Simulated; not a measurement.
Reactions of `CSB(O)Cl`.

Calculated with an electronic-structure code (gas phase, PBE0-D4/def2-TZVP geometries, no zero-point term in ΔE). CCSD(T)/CBS adds triple-zeta CCSD(T) − MP2 to the extrapolated MP2 energy (def2 sets, frozen cores). This one scheme is used for every species, atoms too. Functionals use def2-TZVPP. Open shells (•) are unrestricted, without spin–orbit coupling. Spin–orbit coupling would lower the free atoms: a little for B, C, Cl, O, S. For Ga, Ge outer-core shells are correlated without core-valence functions, so the limit isn't a true one: a few kJ/mol of doubt a bond, and 10 to 20 or more in all where bonds break to atoms. Scalar relativity is left out up to krypton. One conformer a species, not always the lowest.

```csv
reaction,CCSD(T)/CBS(def2) (eV)
`CSB(O)Cl` → B• + C• + Cl• + 4 H• + O• + S•,35.89
`CSB(O)Cl` → `[CH2]` (triplet) + `OB(S)Cl`,?
`CSB(O)Cl` + CH₄ → `CSB(C)O` + HCl,0.90
`CSB(O)Cl` + `[O]1[SiH2][GaH]1` → `CSBO` + `[Cl][Ga]1[O][SiH2]1`,-0.30
`CSB(O)Cl` + H₂S → `OB(S)Cl` + CH₃SH,0.08
`CSB(O)Cl` + `CC(C)[O][Ge][Cl]` → `CC(C)OB(O)Cl` + `C[S][Ge][Cl]`,-0.71
`CSB(O)Cl` + `O[Si]F` → `CSB(F)Cl` + `O[Si]O`,?
`CSB(O)Cl` + `CF` → `CSB(O)CF` + HCl,1.00
`CSB(O)Cl` + HCl → `OB(Cl)Cl` + CH₃SH,?
`CSB(O)Cl` + `C=N` → `N=CB(O)Cl` + CH₃SH,0.61
```

(1) Fill in the missing values. (An estimate is asked.)

Largest T1 diagnostic: 0.017, for `[O]1[SiH2][GaH]1`.

## Answers

(1) Computed: `CSB(O)Cl` → `[CH2]` (triplet) + `OB(S)Cl`: +4.45 eV; `CSB(O)Cl` + `O[Si]F` → `CSB(F)Cl` + `O[Si]O`: +0.35 eV; `CSB(O)Cl` + HCl → `OB(Cl)Cl` + CH₃SH: -0.05 eV.

Wall-clock times of runs on species here (2 to 15 atoms): PBE0-D4/def2-TZVPP single point (22 runs), 0.2 to 5.5 s each on 2 to 4 threads, plus one NVIDIA H100 GPU for 2 of the runs; PBE0-D4/def2-TZVP vibrational analysis (18 runs), 1.5 s to 3.5 min each on 2 to 4 threads. They ran on various AMD EPYC, Arm Neoverse and Intel Xeon processors (where recorded). Some hosts and some GPUs were shared with other jobs. The program was a development build.
